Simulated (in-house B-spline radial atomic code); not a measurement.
Configurations of Fr VIII (Fr7+), with energies counted from [Xe] 4f14 5d10 6s2. All numbers are computed (Dirac-Hartree-Fock, average of configuration; Fermi nucleus of rms radius 5.6951 fm) with a radial B-spline atomic code at the basis-set limit, not measured. Energies include first-order Breit, QED and recoil terms.

Occupations are held fixed; configurations that lie above the ionisation limit could autoionise.

```
                                        configuration  E - E(ref) (eV)  highest orbital  its <r> (bohr)
                          [Xe] 4f14 5d10 (5f5/2)1 6s1           37.487            5f5/2           1.567
                          [Xe] 4f14 5d10 6s1 (8p1/2)1           73.449            8p1/2               5
                          [Xe] 4f14 5d10 6s1 (9d3/2)1           86.953            9d3/2           8.389
                         [Xe] 4f14 5d10 6s1 (10p1/2)1           88.994           10p1/2           9.677
             [Xe] (4f5/2)5 (4f7/2)8 5d10 6s2 (9f7/2)1           336.81            9f7/2            10.2
[Kr] (4d3/2)3 (4d5/2)6 4f14 5s2 5p6 5d10 6s2 (7f7/2)1           668.83            7f7/2           5.204
```

Question: Order these further configurations by energy, lowest first.
A. [Kr] 4d10 4f14 5s2 (5p1/2)2 (5p3/2)3 5d10 6s2 9s1
B. [Xe] (4f5/2)6 (4f7/2)7 5d10 6s2 9s1
C. [Xe] 4f14 5d10 6s1 (7d5/2)1
D. [Kr] 4d10 4f14 5s2 (5p1/2)1 (5p3/2)4 5d10 6s2 8s1
E. [Xe] (4f5/2)5 (4f7/2)8 5d10 6s2 (10p3/2)1

Answer: C (67.997 eV), A (211.32 eV), D (236.04 eV), B (319.67 eV), E (335.41 eV).

Question: How far above the reference does [Xe] 4f14 (5d3/2)4 (5d5/2)5 6s2 (10g9/2)1 lie?

Answer: 137.13 eV; its least bound orbital is 10g9/2 with <r> = 16.93 bohr.

Time and hardware: 13 timed runs behind this took 1.6 to 2.2 s of wall time each (median 1.8 s), on one thread (processor not recorded).
